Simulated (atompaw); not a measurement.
Pseudopotential generation for sulfur: PAW (atompaw), PBEsol, scalar-relativistic.

```json
{
  "Element": "S",
  "Generator": "atompaw 4.2.0.5",
  "Type": "PAW",
  "Functional": "PBEsol",
  "Relativity": "scalar-relativistic",
  "Frozen core": "[Ne]",
  "Valence charge": "6",
  "Reference configuration": "3s2 3p3 (charge +1)",
  "Partial waves": "3s (bound): rc 1.70 bohr; 3s channel at 1.85 Ry: rc 1.30 bohr; 3p (bound): rc 1.70 bohr; 3p channel at 0.6 Ry: rc 1.70 bohr",
  "Local potential": "troulliermartins scheme with l = 2 at 0 Ry, radius 1.45 bohr",
  "Core correction": "smooth core density matched at 1.55 bohr",
  "Augmentation charge": "sinc compensation charge, radius 1.25 bohr; PAW radius 1.70 bohr; waves and projectors: custom rrkj gramschmidtortho"
}
```

All-electron outer shells of the reference configuration (PBEsol, scalar-relativistic, ld1.x):

```
shell  level (eV)  outermost node (bohr)  outermost maximum (bohr)
   3s      -27.56                   0.60                      1.39
   3p      -16.76                   0.58                      1.55
```

(1) Estimate the cutoffs (Ry, on a coarse ladder) from which the occupation-weighted sum of valence levels, in a spherical-Bessel basis at the reference potential, stays within 10 and 1 mRy of its value at 400 Ry.

(2) What does a ghost test show?

(3) Is the overlap operator S = 1 + Σ q|β⟩⟨β| positive definite (Bessel basis up to 400 Ry)?

(4) Which valence shell sets the plane-wave cutoff?

Answers

(1) 18 Ry and 25 Ry.

(2) No extra level below or beside the all-electron valence levels (s, p, d, f tested).

(3) Yes: its lowest eigenvalue is 0.59 (s channel).

(4) 3p: its level needs 21 Ry to come within 1 mRy, against 10 Ry for 3s.

Run time: the atompaw run behind this took 0.62 s (wall time) on one thread (processor not recorded).
